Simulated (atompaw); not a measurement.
**cobalt (Co): PAW (atompaw) pseudisation with PBE, non-relativistic reference atom.**

```json
{
  "Element": "Co (Z = 27)",
  "Generator": "atompaw 4.2.0.5",
  "Type": "PAW",
  "Functional": "PBE",
  "Relativity": "non-relativistic",
  "Frozen core": "[Ar]",
  "Valence charge": "9",
  "Reference configuration": "3d7 4s2 4p0",
  "Partial waves": "4s (bound); 4s channel at -0.05 Ry; 4p (bound, empty); 4p channel at 5.1 Ry; 3d (bound); 3d channel at 2.15 Ry",
  "Local potential": "vpsmatchnc scheme with l = 3 at 0 Ry, radius 2.15 bohr",
  "Core correction": "smooth core density matched at 2.35 bohr",
  "Augmentation charge": "sinc compensation charge, radius 2.40 bohr; PAW radius 3.00 bohr; waves and projectors: bloechl"
}
```

All-electron outer shells of the reference configuration (PBE, non-relativistic, ld1.x):

```csv
shell,level (eV),outermost node (bohr),outermost maximum (bohr)
3p,-65.10,0.29,0.68
3d,-8.51,–,0.66
4s,-5.36,0.97,2.35
4p,-1.31,1.05,3.25
```

(1) Does the generator finish with these settings?

## Answers

(1) No. atompaw 4.2.0.5 stopped with "atompaw: The overlap operator has at least one negative eigenvalue!": the overlap operator built from these waves and projectors is not positive definite.

Time and hardware: the atompaw run behind this lasted 0.58 s of wall time on one thread (processor not recorded).
